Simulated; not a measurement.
Calculated with an electronic-structure code (gas phase, PBE0-D4/def2-TZVP geometries, no zero-point term in ΔE). CCSD(T)/CBS is the MP2 limit (def2-TZVPP, def2-QZVPP) plus CCSD(T) − MP2 in def2-TZVPP, frozen cores. For Ge outer-core shells are correlated without core-valence functions, which leaves a few kJ/mol of doubt a bond. Scalar relativity is left out up to krypton. One conformer a species, not always the lowest.

Consider the ligand exchange at a Ge–C bond: `O[SiH](O)/C=[CH]\[GeH3]` + `CNC` → `C[N](C)[GeH3]` + `C=C[SiH](O)O`.

```csv
species,CCSD(T)/CBS(def2) energy (Eh)
`O[SiH](O)/C=[CH]\[GeH3]`,-2596.53660
`CNC`,-135.00321
`C[N](C)[GeH3]`,-2212.31524
`C=C[SiH](O)O`,-519.23191
```

Work out ΔE.

ΔE = (-2212.31524) + (-519.23191) − (-2596.53660) − (-135.00321) = -0.00734 Eh = -4.6 kcal/mol.

Largest T1 diagnostic among the species: 0.012.

Wall-clock times of runs on species here: PBE0-D4/def2-TZVP vibrational analysis (3 runs), 67 s to 3.4 min each. They ran on 2 to 4 threads of Arm Neoverse V1 or Arm Neoverse V2 (where recorded). Some shared hosts; development build.
